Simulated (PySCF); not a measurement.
Wall times of GIAO shielding runs at PBE0/pcSseg-1 with PySCF 2.14.0 with density-fitted response routines (density fitting, gas phase, population analyses included), each on 1 thread of an Arm Neoverse V1, shared host:

```json
{"SMILES": "[PH4+]", "atoms": "5", "basis functions": "44", "SCF cycles": "9", "wall time (s)": "1.3"}
{"SMILES": "[PH4+]", "atoms": "5", "basis functions": "44", "SCF cycles": "9", "wall time (s)": "1.3"}
{"SMILES": "[SiH3]C([SiH3])Cl", "atoms": "11", "basis functions": "124", "SCF cycles": "12", "wall time (s)": "9"}
{"SMILES": "[C-]#CCCCCC", "atoms": "18", "basis functions": "174", "SCF cycles": "14", "wall time (s)": "29"}
{"SMILES": "C#C[C@H](C#N)CCN", "atoms": "16", "basis functions": "176", "SCF cycles": "15", "wall time (s)": "31"}
{"SMILES": "NNc1ccccc1", "atoms": "16", "basis functions": "176", "SCF cycles": "14", "wall time (s)": "20"}
{"SMILES": "C#C[C@@H]1COC[C@@H](F)[SiH2]1", "atoms": "18", "basis functions": "205", "SCF cycles": "14", "wall time (s)": "36"}
```

Problem. How does the time grow with the number of basis functions N?

Solution. A log–log fit gives t ∝ N^2.2 over this range; fixed costs weigh on the small cases, and a shared host adds scatter.

Problem. Estimate size and time for `C/C(F)=C/C#N`, `C[SiH2]/C=C(/[SiH3])C(F)(F)F`, `Cc1nncc(C(F)(F)F)n1`, `CNc1ccncc1`.

Solution. C/C(F)=C/C#N: 122 functions, 9.2 s measured (the fit gives 11 s); C[SiH2]/C=C(/[SiH3])C(F)(F)F: 212 functions, 37 s measured (the fit gives 37 s); Cc1nncc(C(F)(F)F)n1: 207 functions, 34 s measured (the fit gives 36 s); CNc1ccncc1: 176 functions, 22 s measured (the fit gives 25 s).
